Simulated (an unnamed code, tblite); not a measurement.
Forces on (HMg-mu-Me)2 (C2H8Mg2) at its r2SCAN-D4/def2-SVP geometry. The state is a singlet with charge 0.

The xTB rows come from tblite. Another isomer (singlet) lies 0.30 eV lower at PBE0-D4/def2-TZVP; other spin states weren't run for this one.

GFN1-xTB (tblite), largest force 1.12 eV/Å:

```xyz
12
positions Å, forces eV/Å
C    -1.392    0.383   -1.055   -0.813    0.291   -0.716
C     1.394   -0.358    1.061    0.820   -0.198    0.739
Mg   -0.863   -0.210    1.051   -0.497   -0.161    0.644
Mg    0.861    0.190   -1.056    0.492    0.093   -0.661
H    -1.983   -0.496    2.307    0.492    0.121   -0.589
H     1.974    0.375   -2.337   -0.491   -0.103    0.593
H    -2.048   -0.487   -1.267    0.188    0.172    0.119
H    -1.187    0.794   -2.064   -0.008   -0.099    0.198
H    -2.073    1.147   -0.625    0.174   -0.200   -0.009
H     1.916   -1.305    0.813   -0.158    0.232   -0.017
H     1.213   -0.451    2.152    0.001    0.007   -0.220
H     2.188    0.417    1.021   -0.200   -0.155   -0.081
```

GFN2-xTB (tblite), largest force 0.58 eV/Å:

```
C -0.470 0.094 -0.320
C 0.467 -0.134 0.309
Mg -0.190 -0.071 0.239
Mg 0.187 0.024 -0.251
H 0.330 0.076 -0.378
H -0.329 -0.066 0.381
H 0.158 0.053 0.082
H 0.027 -0.010 0.023
H 0.127 -0.059 0.033
H -0.146 0.106 -0.041
H -0.028 0.005 -0.023
H -0.134 -0.019 -0.052
```

PBE-D4/def2-TZVP (unnamed code), largest force 0.21 eV/Å:

```
C -0.157 -0.001 -0.079
C 0.153 -0.059 0.063
Mg 0.136 0.036 -0.159
Mg -0.135 -0.024 0.162
H -0.034 -0.008 0.038
H 0.034 0.006 -0.039
H 0.073 0.040 0.033
H 0.036 -0.019 0.054
H 0.066 -0.032 0.009
H -0.065 0.060 -0.008
H -0.037 0.014 -0.054
H -0.069 -0.014 -0.021
```

Wall times with 12 atoms in the input: PBE-D4/def2-TZVP single point in the unnamed code, 3.4 s on 2 threads, on Intel Xeon Platinum 8259CL. The hosts were shared with other jobs. The unnamed code was a development build.
